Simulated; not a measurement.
Question: The mean radii <r> (bohr) of the occupied orbitals of an atom or ion are listed with their occupations. Method: scalar-relativistic Kohn-Sham, Slater X-alpha with alpha = 0.667, spin-polarised, spherical densities, finite nucleus; Fermi nuclear charge, rms radius of each element as measured or else 0.836 A^(1/3) + 0.57 fm; computed with a radial shooting solver on a logarithmic mesh with Libxc functionals.

| orbital | occ. | <r> |
|---|---|---|
| 1s | 2 | 0.01434 |
| 2s | 2 | 0.06025 |
| 2p | 6 | 0.05564 |
| 3s | 2 | 0.1554 |
| 3p | 6 | 0.1588 |
| 3d | 10 | 0.1443 |
| 4s | 2 | 0.3381 |
| 4p | 6 | 0.3628 |
| 4d | 10 | 0.3776 |
| 4f | 14 | 0.3788 |
| 5s | 2 | 0.7140 |
| 5p | 6 | 0.8046 |
| 5d | 10 | 0.9611 |
| 6s | 2 | 1.589 |
| 6p | 6 | 1.930 |

Name the element and its charge. Open shells, if any, are filled with parallel spins first.

Answer: Z = 89, actinium, charge +3: Ac3+ in [Rn]. The 1s radius gives Z: for a bare nucleus <r> = (2 gamma + 1)/(2Z) with gamma = sqrt(1 - (Z/c)^2), 0.01416 bohr for Z = 89, and screening makes it slightly larger (0.01434 here). The occupations add up to 86, and the charge is Z minus that.

The run behind this took 0.37 s of wall time on one thread (processor not recorded).
